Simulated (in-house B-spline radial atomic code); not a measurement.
A radial electron density 4πr²n(r) was computed for an atom or ion in its tabulated ground configuration with an all-electron radial atomic-structure program (B-spline basis); method: Dirac-Hartree-Fock, average of configuration. Columns: r (bohr), 4πr²n(r) (electrons per bohr), bar.

```
0.000183    7.099 ##
0.000212    8.771 ##
0.000245    10.72 ###
0.000282    12.96 ###
0.000326    15.66 ####
0.000376    18.78 #####
0.000434    22.43 ######
0.000501    26.69 #######
0.000579    31.64 ########
0.000668    37.28 #########
0.000771    43.75 ###########
 0.00089     51.1 #############
 0.00103    59.54 ###############
 0.00119    68.87 #################
 0.00137    78.87 ####################
 0.00158    89.88 ######################
 0.00183      102 #########################
 0.00211    114.3 #############################
 0.00243    126.7 ################################
 0.00281    139.3 ###################################
 0.00324    150.9 ######################################
 0.00374    161.1 ########################################
 0.00432    169.3 ##########################################
 0.00499    174.4 ############################################
 0.00576      176 ############################################
 0.00664    173.7 ###########################################
 0.00767    167.3 ##########################################
 0.00885    157.5 #######################################
  0.0102    145.5 ####################################
  0.0118    132.7 #################################
  0.0136    121.9 ##############################
  0.0157    114.8 #############################
  0.0182    113.1 ############################
   0.021    116.8 #############################
  0.0242      124 ###############################
  0.0279    131.4 #################################
  0.0322    134.6 ##################################
  0.0372    129.9 ################################
   0.043    115.6 #############################
  0.0496    93.41 #######################
  0.0573    67.23 #################
  0.0661    42.67 ###########
  0.0763    23.34 ######
  0.0881    10.78 ###
   0.102    4.031 #
   0.117    1.308 
   0.135   0.3177 
   0.156  0.05719
```

(1) Which atom or ion is it?
A. Hs101+
B. Mt101+
C. Mt102+
D. Bh101+

Answers

(1) B. The area under the curve, ∫4πr²n dr = ∫r·4πr²n d(ln r) on this logarithmic grid, is 8 electrons, which only this option has. The configuration is [He] 2s2 2p4.

A run of the calculation behind this took 0.37 s of wall time on one thread (processor not recorded).
